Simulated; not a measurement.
Species: the erbium ion Er2+. Configuration: [Xe] 4f10 6s2 (not the ground configuration). Calculated with a radial shooting solver on a logarithmic mesh with Libxc functionals: Dirac Kohn-Sham, BLYP, spin-unpolarised, spherical densities, point nucleus; open shells are shared between the two j in proportion to 2j + 1.

Unscreened Slater integrals over Kohn-Sham orbitals (eV). Large and small components are both included. Empty in this configuration: 5d3/2.

integral           value
F0(6s1/2,6s1/2)   8.1580
F0(6s1/2,4f7/2)   10.621
G3(6s1/2,4f7/2)  0.41537
F0(6s1/2,4f5/2)   10.631
G3(6s1/2,4f5/2)  0.40799
F0(6s1/2,5p3/2)   9.9684
G1(6s1/2,5p3/2)  0.92691
F0(6s1/2,5d3/2)   9.3665
G2(6s1/2,5d3/2)   2.5800
F0(4f7/2,4f7/2)   34.263
F2(4f7/2,4f7/2)   16.284
F4(4f7/2,4f7/2)   10.215
F6(4f7/2,4f7/2)   7.3489
F0(4f7/2,4f5/2)   34.493
F2(4f7/2,4f5/2)   16.400
F4(4f7/2,4f5/2)   10.290
G2(4f7/2,4f5/2)   16.354
G4(4f7/2,4f5/2)   10.262
G6(4f7/2,4f5/2)   7.3835
F0(4f7/2,5p3/2)   20.773
F2(4f7/2,5p3/2)   6.8948
G2(4f7/2,5p3/2)   3.3347
G4(4f7/2,5p3/2)   2.6255
F0(4f7/2,5d3/2)   15.702
F2(4f7/2,5d3/2)   3.9048
G3(4f7/2,5d3/2)   1.4520
G5(4f7/2,5d3/2)   1.1107
F0(4f5/2,4f5/2)   34.727
F2(4f5/2,4f5/2)   16.520
F4(4f5/2,4f5/2)   10.367
F0(4f5/2,5p3/2)   20.824
F2(4f5/2,5p3/2)   6.8358
G2(4f5/2,5p3/2)   3.2496
G4(4f5/2,5p3/2)   2.5688
F0(4f5/2,5d3/2)   15.726
F2(4f5/2,5d3/2)   3.8555
G1(4f5/2,5d3/2)   1.7059
G3(4f5/2,5d3/2)   1.4122
F0(5p3/2,5p3/2)   17.146
F2(5p3/2,5p3/2)   9.2509
F0(5p3/2,5d3/2)   14.058
F2(5p3/2,5d3/2)   6.9004
G1(5p3/2,5d3/2)   8.2708
G3(5p3/2,5d3/2)   5.0973
F0(5d3/2,5d3/2)   12.258
F2(5d3/2,5d3/2)   6.3799

The run behind this took 0.25 s of wall time on one thread of Arm Neoverse N1. The host was shared with other jobs.
